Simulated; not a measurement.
Calculated with an electronic-structure code (gas phase, PBE0-D4/def2-TZVP geometries, no zero-point term in ΔE). CBS: MP2 limit from def2 TZ/QZ plus the TZ coupled-cluster correction, frozen cores. This one scheme is used for every species. Functionals use def2-TZVPP. Scalar relativity is left out up to krypton. Each species was taken in one conformer, which may not be the lowest.

Consider the formal exchange of groups at a Zn–Al bond: `[NH2][Zn][AlH][Cl]` + `C[SiH3]` → `C[SiH2][Zn][NH2]` + `[AlH2][Cl]`.

CCSD(T)/CBS gives +18.1 kJ/mol.

Another level gave +17.8 kJ/mol. Which?
A. BHLYP/def2-TZVPP
B. ωB97M-V/def2-TZVPP
C. B97M-V/def2-TZVPP
D. HF/def2-TZVPP

B. ωB97M-V 17.8, BHLYP 23.2, HF/def2-TZVPP 28.1, B97M-V 10.4 kJ/mol.

Largest T1 diagnostic among the species: 0.015.

Leaving LDA and LC-ωPBE aside and taking each functional with its dispersion term where it has one, the values, not all of them listed here, spread over 11.3 kJ/mol, from B97M-V to BHLYP-D4. In def2-TZVPP, CCSD(T) changes the Hartree–Fock value by −8.2 kJ/mol (the triples alone add −1.0 kJ/mol) and MP2 changes it by −11.3 kJ/mol.

CCSD(T)/CBS has its own doubt, a few kJ/mol, so smaller differences from it don't rank the levels.

Wall times of runs on species here (4 to 11 atoms): LC-wPBE/def2-TZVPP single point (4 runs), 0.55 to 6 s each; PBE0-D4/def2-TZVP vibrational analysis (4 runs), 2.9 s to 4.9 min each. They ran on 2 to 4 threads of various Arm Neoverse and Intel Xeon processors. The hosts were shared, so the times are rough. The program was a development build.
